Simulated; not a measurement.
**Nudged elastic band run: CH$_{4}$F$_{3}$Si**

Input file:

```yaml
crystal:
  periodic: [false, false, false]
  atoms:
    - { symbol: Si, position_ang: [0.011524, 0.014733, -0.519835] }
    - { symbol: H, position_ang: [0.024476, 0.031867, 0.973762] }
    - { symbol: H, position_ang: [1.414398, 0.009202, -1.026404] }
    - { symbol: H, position_ang: [-0.697691, 1.227075, -1.021806] }
    - { symbol: H, position_ang: [-0.696074, -1.210551, -0.991848] }
    - { symbol: C, position_ang: [-0.03, -0.039347, 3.863432] }
    - { symbol: F, position_ang: [-0.685121, -1.064039, 4.373941] }
    - { symbol: F, position_ang: [1.245073, -0.073465, 4.198367] }
    - { symbol: F, position_ang: [-0.585184, 1.104426, 4.21379] }
magnetization:
  spin_polarized: true
  initial_magnetization: 1
basis:
  gaussian: { orbitals: def2-SVP }
hamiltonian:
  xc: r2scan
neb:
  order_check: false
  images: 7
  f_tol: 0.05
  max_iterations: 60
  final_atoms:
    - { symbol: Si, position_ang: [0.00149343, 0.00136749, -0.74940145] }
    - { symbol: H, position_ang: [-0.00075689, -0.00076259, 2.50235119] }
    - { symbol: H, position_ang: [1.43110199, 0.00211241, -1.17223857] }
    - { symbol: H, position_ang: [-0.71340772, 1.23933365, -1.17236592] }
    - { symbol: H, position_ang: [-0.71262184, -1.23647076, -1.17408842] }
    - { symbol: C, position_ang: [-0.0010168, -0.00125677, 3.60722408] }
    - { symbol: F, position_ang: [-0.67773563, -1.0542732, 4.07332476] }
    - { symbol: F, position_ang: [1.24892026, -0.06102896, 4.07424579] }
    - { symbol: F, position_ang: [-0.5745758, 1.11087973, 4.07434754] }
  initial_path:
    images:
      - { positions_ang: [[0.011524, 0.014733, -0.519835], [0.024476, 0.031867, 0.973762], [1.414398, 0.009202, -1.026404], [-0.697691, 1.227075, -1.021806], [-0.696074, -1.210551, -0.991848], [-0.03, -0.039347, 3.863432], [-0.685121, -1.064039, 4.373941], [1.245073, -0.073465, 4.198367], [-0.585184, 1.104426, 4.21379]] }
      - { positions_ang: [[0.00860349, 0.0110011, -0.38987627], [0.01836076, 0.02390487, 1.15782148], [1.40494668, 0.0068356, -0.89138786], [-0.69524325, 1.2180935, -0.88792423], [-0.69403413, -1.205826, -0.8653815], [-0.02246056, -0.0294617, 3.67757397], [-0.68314168, -1.06171584, 4.17150573], [1.24693033, -0.06983828, 4.03974538], [-0.58256063, 1.10690775, 4.05132231]] }
      - { positions_ang: [[0.00568297, 0.0072692, -0.25991754], [0.01224552, 0.01594274, 1.34188095], [1.39549537, 0.0044692, -0.75637171], [-0.6927955, 1.209112, -0.75404246], [-0.69199426, -1.20110099, -0.738915], [-0.01492113, -0.01957641, 3.49171594], [-0.68116237, -1.05939267, 3.96907045], [1.24878766, -0.06621157, 3.88112375], [-0.57993726, 1.10938951, 3.88885462]] }
      - { positions_ang: [[0.00276246, 0.00353729, -0.12995881], [0.00613027, 0.00798061, 1.52594043], [1.38604405, 0.0021028, -0.62135557], [-0.69034775, 1.2001305, -0.6201607], [-0.68995439, -1.19637599, -0.6124485], [-0.00738169, -0.00969111, 3.30585791], [-0.67918305, -1.05706951, 3.76663518], [1.25064499, -0.06258485, 3.72250213], [-0.57731389, 1.11187126, 3.72638693]] }
      - { positions_ang: [[-0.00015805, -0.00019461, -8.0e-08], [1.503e-05, 1.848e-05, 1.7099999], [1.37659273, -0.0002636, -0.48633943], [-0.6879, 1.191149, -0.48627893], [-0.68791452, -1.19165099, -0.485982], [0.00015775, 0.00019418, 3.11999988], [-0.67720374, -1.05474634, 3.56419991], [1.25250232, -0.05895814, 3.5638805], [-0.57469052, 1.11435301, 3.56391924]] }
      - { positions_ang: [[0.00025482, 0.00019592, -0.18735042], [-0.00017795, -0.00017679, 1.90808772], [1.39022004, 0.0003304, -0.65781421], [-0.69427693, 1.20319516, -0.65780068], [-0.69409135, -1.20285593, -0.65800861], [-0.00013589, -0.00016855, 3.24180593], [-0.67733671, -1.05462806, 3.69148112], [1.25160681, -0.05947584, 3.69147182], [-0.57466184, 1.11348469, 3.69152631]] }
      - { positions_ang: [[0.00066769, 0.00058644, -0.37470076], [-0.00037093, -0.00037206, 2.10617554], [1.40384736, 0.00092441, -0.829289], [-0.70065386, 1.21524132, -0.82932243], [-0.70026818, -1.21406087, -0.83003521], [-0.00042953, -0.00053129, 3.36361198], [-0.67746968, -1.05450977, 3.81876233], [1.25071129, -0.05999355, 3.81906314], [-0.57463316, 1.11261637, 3.81913339]] }
      - { positions_ang: [[0.00108056, 0.00097696, -0.5620511], [-0.00056391, -0.00056733, 2.30426337], [1.41747467, 0.00151841, -1.00076378], [-0.70703079, 1.22728748, -1.00084417], [-0.70644501, -1.22526581, -1.00206182], [-0.00072317, -0.00089403, 3.48541803], [-0.67760266, -1.05439149, 3.94604355], [1.24981578, -0.06051125, 3.94665447], [-0.57460448, 1.11174805, 3.94674046]] }
      - { positions_ang: [[0.00149343, 0.00136749, -0.74940145], [-0.00075689, -0.00076259, 2.50235119], [1.43110199, 0.00211241, -1.17223857], [-0.71340772, 1.23933365, -1.17236592], [-0.71262184, -1.23647076, -1.17408842], [-0.0010168, -0.00125677, 3.60722408], [-0.67773563, -1.0542732, 4.07332476], [1.24892026, -0.06102896, 4.07424579], [-0.5745758, 1.11087973, 4.07434754]] }
```

Command:

```bash
$ dft run input.yaml --threads 4 --pin off --max-ram 5120MiB --backend cpu --events-out ev --progress --plain --runs-dir out
```

Output, in part (warnings, iteration lines, the closing report on the highest movable image, with atoms numbered from 0):

```
NEB end point (image 0): max|allowed force component| = 5.529e-3 eV/Å (the criterion of neb.relax_end_points is 1.000e-2)
NEB end point (image 8): max|allowed force component| = 2.630e-2 eV/Å (the criterion of neb.relax_end_points is 1.000e-2)
NEB iter   1: max|band force component| = 2.919e0 eV/Å  barrier→ = 0.2061 eV  barrier← = 0.8678 eV  Δτ_max = 0.1597 Å  (269 SCF iters)
NEB iter   2: max|band force component| = 2.422e0 eV/Å  barrier→ = 0.2020 eV  barrier← = 0.8636 eV  Δτ_max = 0.1571 Å  (239 SCF iters)
NEB iter   3: max|band force component| = 1.025e1 eV/Å  barrier→ = 0.2023 eV  barrier← = 0.8639 eV  Δτ_max = 0.0776 Å  (239 SCF iters)
NEB iter   4: max|band force component| = 5.127e0 eV/Å  barrier→ = 0.0977 eV  barrier← = 0.7593 eV  Δτ_max = 0.0531 Å  (222 SCF iters)
NEB iter   5: max|band force component| = 1.688e0 eV/Å  barrier→ = 0.1057 eV  barrier← = 0.7673 eV  Δτ_max = 0.0344 Å  (213 SCF iters)
NEB iter   6: max|band force component| = 5.007e-1 eV/Å  barrier→ = 0.1222 eV  barrier← = 0.7839 eV  Δτ_max = 0.0289 Å  (206 SCF iters)
NEB iter   7: max|band force component| = 1.103e0 eV/Å  barrier→ = 0.1231 eV  barrier← = 0.7848 eV  CI = image 4  Δτ_max = 0.1565 Å  (212 SCF iters)
NEB iter   8: max|band force component| = 6.612e-1 eV/Å  barrier→ = 0.1502 eV  barrier← = 0.8119 eV  CI = image 4  Δτ_max = 0.0820 Å  (235 SCF iters)
NEB iter   9: max|band force component| = 3.197e-1 eV/Å  barrier→ = 0.1491 eV  barrier← = 0.8108 eV  CI = image 4  Δτ_max = 0.0266 Å  (223 SCF iters)
NEB iter  10: max|band force component| = 1.173e-1 eV/Å  barrier→ = 0.1456 eV  barrier← = 0.8072 eV  CI = image 4  Δτ_max = 0.0111 Å  (193 SCF iters)
NEB iter  11: max|band force component| = 5.829e-3 eV/Å  barrier→ = 0.1456 eV  barrier← = 0.8072 eV  CI = image 4  Δτ_max = 0.0000 Å  (410 SCF iters)
Total energy: -17113.45442494 eV, -628.9078502006 hartree
Atom 0 at    -0.000492    -0.000954    -0.040145 Å, force     0.000876     0.000912    -0.004965 eV/Å
Atom 1 at    -0.002740    -0.004028     1.563971 Å, force    -0.000576    -0.000329    -0.003997 eV/Å
Atom 2 at     1.412913     0.009752    -0.519310 Å, force     0.000607     0.000108     0.003188 eV/Å
Atom 3 at    -0.713529     1.218991    -0.520525 Å, force    -0.000855     0.000117     0.003517 eV/Å
Atom 4 at    -0.697567    -1.227358    -0.527461 Å, force    -0.000112    -0.000697     0.004612 eV/Å
Atom 5 at    -0.000095    -0.000243     3.209873 Å, force     0.000078     0.000099     0.006017 eV/Å
Atom 6 at    -0.686203    -1.049439     3.637640 Å, force     0.000199     0.001015    -0.003246 eV/Å
Atom 7 at     1.254436    -0.068496     3.629477 Å, force    -0.000517    -0.000708    -0.002461 eV/Å
Atom 8 at    -0.565323     1.121676     3.629877 Å, force     0.000299    -0.000517    -0.002664 eV/Å
Dipole moment:    -0.000429    -0.000559    -0.152054 e Å
```

The forces met the threshold. A vibrational analysis at the climbing image gives one clearly imaginary mode, 557i cm⁻¹, and a faint second one (35i cm⁻¹) that may be numerical noise or a soft torsion: probably a first-order saddle point.

Final band (atoms are numbered from 1 in the order of the input):

```csv
image,path coordinate (Å),energy (kJ/mol),Si1–H2 (Å),H2–C6 (Å)
0,0.00,0.0,1.49,2.89
1,0.43,0.6,1.49,2.61
2,0.87,2.8,1.50,2.32
3,1.30,7.6,1.51,2.02
4,1.73,14.0,1.60,1.65
5,2.25,-47.5,2.24,1.14
6,2.76,-58.6,2.59,1.11
7,3.27,-62.8,2.92,1.11
8,3.78,-63.8,3.25,1.10
```

Time of the run: 3.7 min on 4 threads of Arm Neoverse V1, on a shared host, peak memory 0.23 GiB.
